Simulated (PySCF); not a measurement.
- geometry: GFN2-xTB
- NMR shieldings at PBE0/pcSseg-1/GIAO
- program: PySCF 2.14.0 with density-fitted response routines
- non-relativistic, single conformer, equivalent nuclei averaged, no solvent model

Chemical shifts δ = σref − σ; TMS for $^{1}$H, $^{13}$C, all at this level. Shifts are as computed. Against solution values, carbons near 30 ppm lie about +3 ppm off and those near 130 ppm about +5 ppm; carbons on Cl a further +6 ppm. Of 1211 compounds with measured shifts, 218 miss one by over three times the rms of a fit or turn the order of signals round; such compounds aren't used in these exercises. Carbons bonded to Cl come out too deshielded.

**Question.** Order these molecules by the shift of their most shielded carbon, lowest δ first.
A. CCc1oc(C(C)=O)c(Cl)p1
B. CC#Cc1ccco1
C. FC1=C[C@H](C(F)F)C=CO1
D. C=C1C=CC(=O)C=C1
E. COc1ccpc(Cl)p1

**Answer.** B (5.8 ppm, propargylic methyl carbon), A (13.0 ppm, methyl carbon), C (44.3 ppm, allylic sp3 CH), E (59.7 ppm, methyl carbon bonded to O), D (137.1 ppm, α carbon of a C=C–C=O unit).

**Question.** Order these molecules by the shift of their most shielded carbon-bound hydrogen, lowest δ first.
A. CCc1oc(C(C)=O)c(Cl)p1
B. C=C1C=CC(=O)C=C1
C. COc1ccpc(Cl)p1
D. CC#Cc1ccccc1
E. FC1=C[C@H](C(F)F)C=CO1

**Answer.** A (1.50 ppm, hydrogen on a methyl carbon), D (2.28 ppm, hydrogen on a propargylic methyl carbon), E (3.57 ppm, hydrogen on an allylic sp3 CH), C (4.20 ppm, hydrogen on a methyl carbon bonded to O), B (6.11 ppm, hydrogen on a terminal =CH2 carbon).

**Question.** How many $^{13}$C and $^{1}$H signals does each give (equivalence by symmetry and fast rotation, but not about amide C–N or C=N bonds)? `COc1ccpc(Cl)p1`, `FC1=C[C@H](C(F)F)C=CO1`, `CC#Cc1ccco1`, `Cc1coc(C(=O)Cl)c1C`, `C=C1C=CC(=O)C=C1`, `CCc1oc(C(C)=O)c(Cl)p1`, `CC#Cc1ccccc1`

**Answer.** COc1ccpc(Cl)p1: 5 C, 3 H; FC1=C[C@H](C(F)F)C=CO1: 6 C, 5 H; CC#Cc1ccco1: 7 C, 4 H; Cc1coc(C(=O)Cl)c1C: 7 C, 3 H; C=C1C=CC(=O)C=C1: 5 C, 3 H; CCc1oc(C(C)=O)c(Cl)p1: 7 C, 3 H; CC#Cc1ccccc1: 7 C, 4 H.

Timing: 7 timed runs behind this (PBE0/pcSseg-1 NMR shielding; inputs of 14 to 19 atoms) needed 14 s to 2.9 min of wall time each (median 25 s), on one thread of Arm Neoverse V1 or Arm Neoverse V2 (where recorded). Some hosts were shared, so the times are rough.
